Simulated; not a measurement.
Results of a calculation; reference values are marked as such.
All-electron atom: Pu V in [Rn] 5f2 7p2 (not the ground configuration). Code: a radial shooting solver on a logarithmic mesh with Libxc functionals. Model: Dirac Kohn-Sham, PBE, spin-unpolarised, spherical densities, finite nucleus; open shells fill j = l - 1/2 first; Fermi nuclear charge, rms radius 5.8948 fm.

Normalised radial functions P(r) = r R(r) (large component), r in bohr:

```
   r/bohr * 6d3/2 (the largest magnitude, 0.81, reaches the edge; | marks zero)
 0.002518                             *
  0.00344                             *
 0.004699                             *
  0.00642                             *
 0.008771                             *
  0.01198                             *
  0.01624                             |*
  0.02219                             |*
  0.03031                             | *
  0.04141                             |   *
  0.05657                             |     *
  0.07728                             |      *
   0.1056                             |    *
   0.1431                             |*
   0.1955                       *     |
    0.267                    *        |
   0.3648                          *  |
   0.4984                             |         *
   0.6809                             |             *
   0.9302                             |  *
    1.261             *               |
    1.722  *                          |
    2.353      *                      |
    3.215                 *           |
    4.392                          *  |
    5.999                             *
    8.196                             *
```

6d3/2 (empty): eigenvalue -41.648 eV, 3 radial nodes at r = 0.147, 0.391, 0.974 bohr, <r> = 2.06 bohr, 90 % of the charge inside 2.97 bohr.

The calculation behind this needed 0.17 s (wall time) on one thread (processor not recorded).
